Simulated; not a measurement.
`CB(C)F` + NH₃ → `C[B-](C)([NH3+])F` at 500 K and 1 bar (adduct formation).

Computed with an electronic-structure code on PBE0-D4/def2-TZVP structures; ΔE is electronic, products minus reactants. CBS: MP2 limit from def2 TZ/QZ plus the TZ coupled-cluster correction, frozen cores. This one scheme is used for every species. One conformer a species, not always the lowest.

```json
{"species": "`CB(C)F`", "CCSD(T)/CBS energy (Eh)": "-204.38401", "H − E (kJ/mol)": "247.6", "S (J/(mol·K))": "365.4"}
{"species": "NH₃", "CCSD(T)/CBS energy (Eh)": "-56.50880", "H − E (kJ/mol)": "108.2", "S (J/(mol·K))": "211.8"}
{"species": "`C[B-](C)([NH3+])F`", "CCSD(T)/CBS energy (Eh)": "-260.91604", "H − E (kJ/mol)": "367.7", "S (J/(mol·K))": "415.0"}
```

H − E and S are ideal-gas, rigid-rotor, harmonic terms from PBE0-D4/def2-TZVP, for one conformer and one mirror image of each species. 1 Eh = 2625.50 kJ/mol, R = 8.31446 J/(mol·K).

Problem. By hand: ΔE, ΔH, ΔS and ΔG.

Solution. ΔE = (-260.91604) − (-204.38401) − (-56.50880) = -0.02323 Eh = -61.0 kJ/mol. Δ(H − E) = 367.7 − 247.6 − 108.2 = 11.9, so ΔH = -49.1 kJ/mol. ΔS = 415.0 − 365.4 − 211.8 = -162.2 J/(mol·K). ΔG = -49.1 − 500 × (-162.2)/1000 = 32.0 kJ/mol.

Problem. By hand: the equilibrium constant, and the temperature at which ΔG would vanish if ΔH and ΔS stayed fixed.

Solution. log₁₀ K = −ΔG/(RT ln 10) = -3.3. ΔG = 0 at ΔH/ΔS = 303 K.

The number of gas molecules changes by -1, which sets the sign of ΔS. A doubt of 5 kJ/mol in ΔE shifts log₁₀ K by 0.5 here. Other conformers and mirror images would add mixing entropy, several J/(mol·K) or more a flexible species. Modes under 60 cm⁻¹, often nearly free rotors, make the harmonic entropy too high. These are equilibria of isolated gas molecules and say nothing of rates. Largest T1 diagnostic: 0.011 (customary marks: 0.02 for closed shells, 0.045 for open ones).

Wall-clock times of runs on species here (4 to 14 atoms): PBE0-D4/def2-TZVP relaxation (3 runs), 2.4 to 30 s each; PBE0-D4/def2-TZVP vibrational analysis (3 runs), 7.5 s to 3.4 min each. They ran on 2 to 4 threads of various AMD EPYC and Arm Neoverse processors. The hosts were shared, so the times are rough. The program was a development build.
